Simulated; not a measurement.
The same ligand exchange along the group B, Ga, In.

Gas-phase electronic energies from the program, PBE0-D4/def2-TZVP geometries. CCSD(T)/CBS adds triple-zeta CCSD(T) − MP2 to the extrapolated MP2 energy (def2 sets, frozen cores). This one scheme is used for every species. Functionals use def2-TZVPP. B3LYP here is the variant with VWN-RPA as its local correlation; programs differ in this. Elements past krypton have def2 core potentials. For Ga, In outer-core shells are correlated without core-valence functions, which leaves a few kJ/mol of doubt a bond. Scalar relativity is left out up to krypton. One conformer a species, not always the lowest.

```
                                                     reaction  B3LYP-D4 (kJ/mol)  HF/CBS(def2) (kJ/mol)
                      `CCB(F)S` + `CNC` → `CN(C)B(F)S` + `CC`               -121                   -116
`C[CH2][Ga]([F])[SH]` + `CNC` → `C[N](C)[Ga]([F])[SH]` + `CC`                -49                    -52
`C[CH2][In]([F])[SH]` + `CNC` → `C[N](C)[In]([F])[SH]` + `CC`                -21                    -22
```

Task: Give the CCSD(T)/CBS values in the same order. (An estimate is asked.)

Result: Computed: -119, -49, -25 kJ/mol.

Largest T1 diagnostic: 0.015, for `C[N](C)[In]([F])[SH]`.

Wall times of runs on species here: PBE0-D4/def2-TZVP vibrational analysis (5 runs), 20 s to 6.2 min each. They ran on 2 to 4 threads of Arm Neoverse V1 or Arm Neoverse V2 (where recorded). Some shared hosts; development build.
